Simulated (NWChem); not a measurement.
```tsv
	SMILES	formula	geometry optimised at
A	[GeH3][SeH]	GeH4Se	PBE0/def2-SVP
B	C=C1O[SiH](O)O1	C2H4O3Si	PBE-D3(BJ)/def2-SVP
C	[OH][GeH2][OH]	GeH4O2	B3LYP/6-31G* (spherical d)
D	FCBr	CH2BrF	B3LYP/6-31G* (spherical d)
```

Question: Rank by dipole moment, lowest first, as NWChem gives it at PBE/6-31G*. Flexible species stand in one conformer each, which need not be the lowest.

Answer: C (0.23 D), A (1.27 D), B (1.58 D), D (1.87 D)
